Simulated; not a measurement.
Input:

Input:
```yaml
crystal:
  periodic: [false, false, false]
  atoms:
    - {symbol: Zn, position_ang: [-0.11419047, 0.63406690, 0.80276160]}
    - {symbol: I, position_ang: [-0.16328001, 1.65911186, -1.70722325]}
    - {symbol: I, position_ang: [0.22791613, -2.01801765, 1.25282989]}
basis:
  gaussian:
    orbitals: def2-TZVPD
hamiltonian:
  xc: {name: wB97X}
total_charge: -1
magnetization: {spin_polarized: true, initial_magnetization: 1}
```

Q: Which total energy does the run end on?

A: -2375.11436 Eh (wB97X/def2-TZVPD). The basis has 169 functions.
